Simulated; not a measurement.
Zr II, 39 electrons, occupied as [Ar] 3d10 4s2 4p5 4d2 5s2 (not the ground configuration).

Calculated with a radial shooting solver on a logarithmic mesh with Libxc functionals: Dirac Kohn-Sham, PBE, spin-unpolarised, spherical densities, finite nucleus; open shells fill j = l - 1/2 first; Fermi nuclear charge, rms radius 4.2694 fm.

Energy parts (eV):
part                       energy
total                  -97894.250
kinetic                101166.961
electron-nucleus      -235775.552
Hartree                 39806.025
exchange-correlation    -3091.685

Orbitals (lengths in bohr, moments of r in powers of bohr):
orbital,occ.,eigenvalue (eV),<r^4>
1s1/2,2,-17830.87,8.871e-06
2s1/2,2,-2481.871,0.001672
2p1/2,2,-2273.106,0.001121
2p3/2,4,-2187.237,0.001242
3s1/2,2,-417.9255,0.09039
3p1/2,2,-340.1863,0.09589
3p3/2,4,-326.5094,0.1047
3d3/2,4,-189.4584,0.1189
3d5/2,6,-186.9585,0.1224
4s1/2,2,-66.3077,4.005
4p1/2,2,-45.1108,6.301
4p3/2,3,-43.2495,6.873
4d3/2,2,-13.2947,37.64
4d5/2,0,-13.1207,38.89
5s1/2,2,-11.3695,207.2
5p1/2,0,-7.3322,461.8
5p3/2,0,-7.1350,496.6

The highest occupied level is 5s1/2 at -11.370 eV. The configuration is held as typed, so some empty levels lie below it. The electron density at the nucleus is 7.477e+04 e/bohr^3. The density falls to 0.001 e/bohr^3 at r = 4.67 bohr.

The calculation behind this took 0.14 s of wall time on one thread (processor not recorded).
